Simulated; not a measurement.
The numbers below are computed, except where a source is named.
Code: a radial shooting solver on a logarithmic mesh with Libxc functionals. Model: scalar-relativistic Kohn-Sham, PBE, spin-polarised, spherical densities, finite nucleus; open shells are filled with parallel spins first (spin-orbit coupling, left out, can overturn this in heavy ions); Fermi nuclear charge, rms radius of each element as measured or else 0.836 A^(1/3) + 0.57 fm. Response by self-consistent Sternheimer equations with the Hartree and adiabatic LDA kernel, the relativistic mass of each level held fixed and spin-orbit coupling left out. For heavy and open-shell atoms this level of theory can miss by tens of per cent. Rank At+, At3+, At2+, At6+, At5+, At4+, At (NIST ground configurations) by static dipole polarisability, largest first.

Answer. At 42.14, At+ 24.64, At2+ 15.95, At3+ 11.18, At4+ 7.969, At5+ 5.685, At6+ 3.845 bohr^3.

Timing: 7 timed runs behind this needed 1.5 to 4.5 s of wall time each (median 1.6 s), on one thread (processor not recorded).
